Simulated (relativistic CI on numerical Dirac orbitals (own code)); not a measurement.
## Electric-dipole transitions in Cm XLIII

Computed by Dirac-Coulomb-Breit CI, orbitals from a KLI potential per configuration, model QED (radiative potential, 1s self-energy scaled to tabulated hydrogen-like ionisation energies), unscaled Slater integrals (own radial code, finite nucleus).

CI space (outside the closed core [Ar] 3d10 4p6): 4s²4d¹⁰4f⁸, 4s²4d⁹4f⁹, 4s²4d¹⁰4f⁷5s, 4s²4d⁸4f¹⁰, 4s²4d¹⁰4f⁶5s², 4s4d¹⁰4f⁹, 4s²4d¹⁰4f⁷6s, 4d¹⁰4f¹⁰, 4s²4d¹⁰4f⁷7s, 4s4d¹⁰4f⁷5s². Levels of other configurations are missing.

```tsv
λ vac (nm)	Lower	Upper	A (s⁻¹)	gf	Branching (%)
3.3492	4s²4d¹⁰4f⁸ ⁵G6 [1]	4s²4d⁹4f⁹ ³H°6 [374]	7.83e+09	1.71e-02	30.6
3.3823	4s²4d¹⁰4f⁸ ⁵D4 [2]	4s²4d⁹4f⁹ ³G°5 [362]	1.15e+11	2.16e-01	92.2
3.3881	4s²4d¹⁰4f⁸ ⁵G6 [1]	4s²4d⁹4f⁹ ⁵H°7 [349]	4.16e+11	1.07e+00	97.7
3.4106	4s²4d¹⁰4f⁸ ³P2 [3]	4s²4d⁹4f⁹ ³D°3 [372]	8.71e+09	1.06e-02	49.4
3.4210	4s²4d¹⁰4f⁸ ⁵G6 [1]	4s²4d⁹4f⁹ ⁵G°6 [332]	1.05e+10	2.39e-02	51.9
3.4226	4s²4d¹⁰4f⁸ ³P2 [3]	4s²4d⁹4f⁹ ³P°2 [365]	6.05e+10	5.31e-02	82.1
3.4250	4s²4d¹⁰4f⁸ ⁵D4 [2]	4s²4d⁹4f⁹ ³D°3 [339]	1.09e+10	1.35e-02	8.9
3.4348	4s²4d¹⁰4f⁸ ⁵G6 [1]	4s²4d⁹4f⁹ ⁵G°6 [327]	4.83e+09	1.11e-02	37.4
3.4455	4s²4d¹⁰4f⁸ ⁵G6 [1]	4s²4d⁹4f⁹ ⁵H°7 [325]	2.22e+10	5.92e-02	75.3
3.4511	4s²4d¹⁰4f⁸ ⁷F6 [6]	4s²4d⁹4f⁹ ⁷H°7 [394]	1.03e+10	2.76e-02	38.2
3.4575	4s²4d¹⁰4f⁸ ⁷F5 [4]	4s²4d⁹4f⁹ ³H°6 [374]	7.29e+09	1.70e-02	28.4
3.4576	4s²4d¹⁰4f⁸ ⁷F3 [7]	4s²4d⁹4f⁹ ⁵F°4 [391]	2.65e+10	4.28e-02	46.5
3.4712	4s²4d¹⁰4f⁸ ³P2 [3]	4s²4d⁹4f⁹ ³D°3 [339]	9.58e+10	1.21e-01	77.6
3.4766	4s²4d¹⁰4f⁸ ⁵D4 [9]	4s²4d⁹4f⁹ ⁵F°5 [400]	3.74e+10	7.46e-02	61.9
3.4821	4s²4d¹⁰4f⁸ ⁵D4 [2]	4s²4d⁹4f⁹ ⁵F°5 [318]	6.81e+09	1.36e-02	39.1
3.4930	4s²4d¹⁰4f⁸ ³I7 [11]	4s²4d⁹4f⁹ ⁷I°8 [399]	8.03e+09	2.50e-02	32.6
3.5096	4s²4d¹⁰4f⁸ ³M10 [10]	4s²4d⁹4f⁹ ⁵M°11 [384]	5.93e+09	2.52e-02	28.2
3.6468	4s²4d¹⁰4f⁸ ³I7 [11]	4s²4d⁹4f⁹ ⁵I°8 [320]	3.08e+09	1.04e-02	46.2
3.7307	4s²4d¹⁰4f⁸ ³M10 [62]	4s²4d⁹4f⁹ ⁵M°11 [384]	1.08e+10	5.18e-02	51.3
3.7527	4s²4d¹⁰4f⁸ ³L9 [14]	4s²4d⁹4f⁹ ⁷K°10 [303]	3.24e+09	1.44e-02	51.0
```

Terms are leading LS components. Brackets give the number of a level in order of energy, since labels repeat. The list gives strong lines, with weight on those to low levels, without lines whose two gauges differ by over a factor of 2.5, among the lowest 400 of 9810 levels, so that lines to higher ones, which can be the strongest, are missing. Levels whose partners in the same complex of configurations lie outside the list can be far off, and so can their lines. Rates are taken at the computed energies, electric ones in the length gauge.

At this charge energies of transitions that change n are usually good to better than 1 %, and those within a shell (Δn = 0) to a few per cent.

LS names give the leading component of a level, which can be under half, so a name can repeat, a term be missing and a line seem to break the LS rules.

The run behind this took 34 s of wall time on one thread (processor not recorded).
